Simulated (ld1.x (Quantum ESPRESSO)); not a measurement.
Pseudopotential generation for chromium (Cr): ultrasoft, BLYP, scalar-relativistic.

```json
{
  "Element": "Cr",
  "Generator": "ld1.x (Quantum ESPRESSO) 7.5",
  "Type": "ultrasoft",
  "Functional": "BLYP",
  "Relativity": "scalar-relativistic",
  "Frozen core": "[Ar]",
  "Valence charge": "6",
  "Reference configuration": "3d5 4s1 4p0",
  "Partial waves": "4s (bound): rcut 2.20, rcutus 2.35 bohr; 4s channel at 0.55 Ry: rcut 2.20, rcutus 2.35 bohr; 4p (bound, empty): rcut 3.90, rcutus 4.15 bohr; 4p channel at 1.4 Ry: rcut 3.90, rcutus 4.15 bohr; 3d (bound): rcut 1.30, rcutus 1.70 bohr; 3d channel at 0.2 Ry: rcut 1.30, rcutus 1.70 bohr; 4f channel at 0.05 Ry: rcut 4.25, rcutus 4.65 bohr; 4f channel at 0.6 Ry: rcut 4.25, rcutus 4.65 bohr",
  "Local potential": "all-electron potential smoothed inside 1.90 bohr (lloc = -2)",
  "Core correction": "none",
  "Augmentation charge": "PSQ, radius 0.95 bohr"
}
```

All-electron outer shells of the reference configuration (BLYP, scalar-relativistic, ld1.x):

| shell | level (eV) | outermost node (bohr) | outermost maximum (bohr) |
| --- | --- | --- | --- |
| 3s | -73.76 | 0.36 | 0.78 |
| 3p | -45.28 | 0.33 | 0.80 |
| 4s | -3.98 | 1.12 | 2.74 |
| 3d | -2.85 | – | 0.84 |
| 4p | -0.95 | 1.25 | 3.99 |

(1) Does the generator finish with these settings?

## Answers

(1) No. ld1.x (Quantum ESPRESSO) 7.5 stopped with "chargeps: negative rho": the pseudo-density turned negative during the self-consistent test, most likely because a state had been found with a wrong node count and its wave set to zero before. Before that it printed "Warning: n=1, l=0 expected 0 nodes, found 1".

Time and hardware: the run behind this lasted 0.44 s of wall time on one thread (processor not recorded).
